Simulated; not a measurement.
nido-7,8,9-C3B8H12 (C3H12B8), 23 atoms. Hardware: 4 threads of Intel Xeon 6975P-C on a shared host.

Correlated methods freeze 11 core orbitals.

Task: How many basis functions does each of these runs have, and roughly what does it cost? PBE0-D4/def2-TZVP, charge 0 singlet, energy and forces, from earlier orbitals; r2SCAN-D4/def2-TZVP, charge 0 singlet, energy, from earlier orbitals; PBE0-D4/def2-SVP, charge 0 singlet, energy, from earlier orbitals; MP2/def2-SVP, charge 0 singlet, energy, from earlier orbitals; PBE0-D4/def2-TZVP, charge -1 doublet at the geometry of the charge 0 singlet, energy; PBE-D4/def2-TZVP, charge 0 singlet, energy, from earlier orbitals; HF/STO-3G, charge 0 singlet, energy; ωB97X-V/def2-TZVP, charge 0 singlet, energy, from earlier orbitals; PBE-D4/def2-SVP, charge 0 singlet, relaxation, 5 steps; PBE-D4/def2-TZVP, charge -1 doublet at the geometry of the charge 0 singlet, energy, from earlier orbitals; BHLYP-D4/def2-TZVP, charge -1 doublet at the geometry of the charge 0 singlet, energy, from earlier orbitals; PBE-D4/def2-SVP, charge 0 singlet, energy, from earlier orbitals.

Result: Other jobs shared the machine, so times can vary by a factor of up to 3. A dash marks memory too small to be measured apart from the calling script's.

| run | functions | fitting or Cholesky vectors | wall time | peak host memory (GiB) |
| --- | --- | --- | --- | --- |
| HF/STO-3G, charge 0 singlet, energy | 67 | 931 | 0.5 s | – |
| PBE-D4/def2-SVP, charge 0 singlet, energy, from earlier orbitals | 214 | 2402 | 2.1 s | – |
| MP2/def2-SVP, charge 0 singlet, energy, from earlier orbitals | 214 | 2204 | 2.9 s | – |
| PBE0-D4/def2-SVP, charge 0 singlet, energy, from earlier orbitals | 214 | 2402 | 3.1 s | 0.89 |
| PBE-D4/def2-TZVP, charge 0 singlet, energy, from earlier orbitals | 413 | 2420 | 5.5 s | 1 |
| r2SCAN-D4/def2-TZVP, charge 0 singlet, energy, from earlier orbitals | 413 | 2420 | 9 s | 1.1 |
| PBE-D4/def2-SVP, charge 0 singlet, relaxation, 5 steps | 214 | 2402 | 9.5 s | – |
| PBE-D4/def2-TZVP, charge -1 doublet at the geometry of the charge 0 singlet, energy, from earlier orbitals | 413 | 2420 | 11 s | 1.2 |
| PBE0-D4/def2-TZVP, charge 0 singlet, energy and forces, from earlier orbitals | 413 | 2420 | 14 s | 1.9 |
| ωB97X-V/def2-TZVP, charge 0 singlet, energy, from earlier orbitals | 413 | 2420 | 17 s | 2.4 |
| BHLYP-D4/def2-TZVP, charge -1 doublet at the geometry of the charge 0 singlet, energy, from earlier orbitals | 413 | 2863 | 30 s | 2.4 |
| PBE0-D4/def2-TZVP, charge -1 doublet at the geometry of the charge 0 singlet, energy | 413 | 2420 | 31 s | 2.3 |
